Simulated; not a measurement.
One change: `B[Se]C(N)O` becomes `NC(N)O`.

PBE0-D4/def2-TZVP geometries, multiplicity 1. Each molecule was computed in one conformer, which needn't be the lowest.

Scalar relativity is left out up to krypton.

| property | `B[Se]C(N)O` |
| --- | --- |
| LUMO energy (B3LYP/def2-TZVPP) / eV | -1.61 |
| LUMO energy (ωB97M-V/def2-TZVPP) / eV | 0.46 |
| LUMO energy (PBE/def2-TZVPP) / eV | -2.31 |
| HOMO–LUMO gap (PBE0/def2-TZVPP) / eV | 5.98 |
| size of the dipole moment (PBE/def2-TZVPP) / D | 1.74 |
| HOMO energy (PBE/def2-TZVPP) / eV | -6.08 |

(1) What does the change do to each property? (Best estimate.)

Results:

(1) Computed: 
```json
{"property": "LUMO energy (B3LYP/def2-TZVPP) / eV", "`NC(N)O`": "0.41", "shift": "2.02"}
{"property": "LUMO energy (ωB97M-V/def2-TZVPP) / eV", "`NC(N)O`": "2.20", "shift": "1.74"}
{"property": "LUMO energy (PBE/def2-TZVPP) / eV", "`NC(N)O`": "-0.03", "shift": "2.28"}
{"property": "HOMO–LUMO gap (PBE0/def2-TZVPP) / eV", "`NC(N)O`": "7.93", "shift": "1.95"}
{"property": "size of the dipole moment (PBE/def2-TZVPP) / D", "`NC(N)O`": "1.97", "shift": "0.23"}
{"property": "HOMO energy (PBE/def2-TZVPP) / eV", "`NC(N)O`": "-5.61", "shift": "0.47"}
```

With PBE0 the HOMO rises by 0.29 eV and the LUMO rises by 2.24 eV, so the gap widens by about 1.95 eV. PBE moves the HOMO by 0.47 eV and ωB97M-V by 0.05 eV. Dipoles are sizes alone; their direction can turn.

B3LYP here is the variant with VWN-RPA as its local correlation; programs differ in this.

Spin–orbit coupling is left out; it splits and shifts lone-pair levels of the heavy atoms by tenths of an eV.

Positive LUMOs are unbound, so they and the gaps depend on the basis.

Wall-clock times of runs on species here (10 to 11 atoms): PBE0-D4/def2-TZVPP single point (2 runs), 2.1 to 3.8 s each on 2 to 4 threads; B97M-V/def2-TZVPP single point, 5.5 s on 2 threads; wB97M-V/def2-TZVPP single point (2 runs), 6.5 to 16 s each on 2 to 4 threads; PBE0-D4/def2-TZVP relaxation (2 runs), 18 to 34 s each on 2 to 4 threads; PBE0-D4/def2-TZVP vibrational analysis, 78 s on 2 threads. They ran on AMD EPYC 9B14 or Arm Neoverse V1. The hosts were shared, so the times are rough. The program was a development build.
